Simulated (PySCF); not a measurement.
The PySCF input:
```python
from pyscf import gto, scf, dft

mol = gto.Mole()
mol.atom = '''
    Ge    0.000700   -0.005200    0.000700
    H    -0.602800   -0.848500   -1.057200
    H     0.557800   -0.851900    1.080200
    H    -1.039800    0.887400    0.561000
    H     1.084100    0.818200   -0.584700
'''
mol.basis = 'cc-pvtz'
mol.charge = 0
mol.spin = 2
mol.verbose = 4
mol.build()

mf = dft.UKS(mol)
mf.xc = 'b3lyp'
mf = mf.density_fit(auxbasis='def2-universal-jkfit')
mf.kernel()
```

**Question.** Predict the Mulliken (on the basis functions themselves) charges in atom order from DF-B3LYP/cc-pVTZ (PySCF).

**Answer.** Ge1 -0.21, H2 0.04, H3 0.04, H4 0.06, H5 0.06

**Question.** Estimate the nuclear repulsion energy that DF-B3LYP/cc-pVTZ returns for this input.

**Answer.** 47.0449 Eh

The charges belong to the triplet set by `mol.spin = 2`, an excited state of GeH4, whose ground state is a closed-shell singlet. The SCF solution isn't shown to be the lowest triplet. The nuclear repulsion energy depends on the geometry alone.

**Question.** Roughly what does it cost on one core?

**Answer.** roughly 17 core-seconds.
